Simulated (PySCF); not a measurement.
These are PBE-D3(BJ)/def2-TZVP // BP86-D3(BJ)/def2-SVP run with PySCF values and carry that method's errors. All species are isolated molecules in the gas phase. One relaxed conformer stands for a flexible species; it need not be the lowest. 

Reference species: [Zn(OCH3)(Cl)] (neutral, multiplicity 1).

HOMO: -6.26 eV
coordination number: 2
LUMO: -2.35 eV
mean distance from the central atom to its bonded neighbours: 1.943 Å

After one change: the HOMO goes up by 0.21 eV; the coordination number is nearly the same; the LUMO goes up by 0.40 eV; the mean distance from the central atom to its bonded neighbours increases by 0.036 Å.

Task: Name the change that produced these shifts. The new species is one of these.
A) [Zn(OCH3)(NH2)]
B) [Zn(OCH3)(F)]
C) [Zn(OCH3)(SH)]
D) [Zn(OCH3)(Br)]

Result: C, [Zn(OCH3)(SH)]
